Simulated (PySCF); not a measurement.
# Highest orbital energy against ionisation energy along the 6p block

Calculated with PySCF 2.14, no spin-orbit coupling. Each cell gives −ε(HOMO) / ΔSCF in eV; NIST values include spin-orbit coupling, (s) semi-empirical, (t) theoretical.

```tsv
species	UHF	LDA	PBE	PBE0	r2SCAN	NIST (lowest levels)
Tl⁺ (aug-cc-pVTZ-PP with ECP60MDF, ECP)	18.721 / 18.368	16.677 / 20.985	16.271 / 20.511	17.132 / 20.193	16.480 / 20.328	20.428
Pb⁺ (aug-cc-pVTZ-PP with ECP60MDF, ECP)	13.458 / 13.200	10.312 / 13.916	10.205 / 13.704	11.170 / 13.732	10.508 / 13.802	15.032
Bi⁺ (aug-cc-pVTZ-PP with ECP60MDF, ECP)	15.662 / 15.310	12.105 / 15.985	11.998 / 15.767	13.080 / 15.826	12.361 / 15.912	16.703
Po⁺ (aug-cc-pVTZ-PP with ECP60MDF, ECP)	17.905 / 17.474	13.901 / 18.046	13.804 / 17.839	15.010 / 17.941	14.252 / 18.071	19.3 ± 1.7 (s)
At⁺ (aug-cc-pVTZ-PP with ECP60MDF, ECP)	17.287 / 16.642	13.941 / 18.059	13.741 / 17.720	14.873 / 17.721	13.993 / 17.667	17.88 ± 0.02 (s)
Rn⁺ (aug-cc-pVTZ-PP with ECP60MDF, ECP)	19.570 / 18.848	15.795 / 20.168	15.599 / 19.829	16.849 / 19.869	15.913 / 19.824	18.99 ± 0.06 (t)
```

Task: How far is −ε(HOMO) from ΔSCF on average for each method, and why?

Result: UHF 0.46 eV; LDA -4.07 eV; PBE -3.96 eV; PBE0 -2.86 eV; r2SCAN -3.68 eV. Hartree-Fock orbital energies lack relaxation and so exceed the ΔSCF value; semilocal functionals have convex E(N) from self-interaction, so their HOMO lies far too high; exact exchange moves hybrids part of the way back.
